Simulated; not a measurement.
Values are calculated unless marked as measured or tabulated.
Cf50+, configuration [Kr] 4d10 4f2 (the NIST ground configuration). Level of theory: Dirac Kohn-Sham, PBE, spin-unpolarised, spherical densities, point nucleus; open shells are shared between the two j in proportion to 2j + 1 (a radial shooting solver on a logarithmic mesh with Libxc functionals). Some entries of the table are withheld. Estimate them.

| orbital | occ. | eigenvalue (hartree) | <r^2> (bohr^2) |
|---|---|---|---|
| 1s1/2 | 2 | (1) | 0.0002170 |
| 2s1/2 | 2 | -1040.553 | 0.003164 |
| 2p1/2 | 2 | -1007.849 | 0.002150 |
| 2p3/2 | 4 | -814.0234 | 0.003308 |
| 3s1/2 | 2 | -331.8746 | 0.02030 |
| 3p1/2 | 2 | (2) | 0.01812 |
| 3p3/2 | 4 | (3) | 0.02392 |
| 3d3/2 | 4 | -249.3007 | 0.01777 |
| 3d5/2 | 6 | -240.3054 | 0.01928 |
| 4s1/2 | 2 | -143.4781 | (4) |
| 4p1/2 | 2 | (5) | (6) |
| 4p3/2 | 4 | (7) | (8) |
| 4d3/2 | 4 | (9) | 0.09563 |
| 4d5/2 | 6 | (10) | 0.1009 |
| 4f5/2 | 0.857143 | -97.79344 | 0.08228 |
| 4f7/2 | 1.14286 | -96.93903 | 0.08437 |

Answer. 
(1) 1s1/2 eigenvalue (hartree): -5065.983
(2) 3p1/2 eigenvalue (hartree): -317.3158
(3) 3p3/2 eigenvalue (hartree): -271.2437
(4) 4s1/2 <r^2> (bohr^2): 0.08477
(5) 4p1/2 eigenvalue (hartree): -136.8952
(6) 4p1/2 <r^2> (bohr^2): 0.08280
(7) 4p3/2 eigenvalue (hartree): -122.5652
(8) 4p3/2 <r^2> (bohr^2): 0.1023
(9) 4d3/2 eigenvalue (hartree): -112.6116
(10) 4d5/2 eigenvalue (hartree): -109.8491

Cost: the calculation behind this took 0.11 s of wall time on one thread (processor not recorded).
